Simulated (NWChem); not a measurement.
```csv
,SMILES,formula,geometry optimised at
A,N#CO[SiH](F)F,CHF2NOSi,PBE-D3(BJ)/def2-SVP
B,CC[Si@@H](F)Cl,C2H6ClFSi,PBE0/def2-SVP
C,[AlH],"AlH, singlet",PBE0/def2-SVP
D,[CH3][TiH3],CH6Ti,PBE0/def2-SVP
```

Question: Rank by lowest singlet excitation energy, lowest first, as NWChem gives it at PBE/3-21G, TDA. Flexible species stand in one conformer each, which need not be the lowest.

Answer: C (2.82 eV), D (3.63 eV), A (6.74 eV), B (7.65 eV)
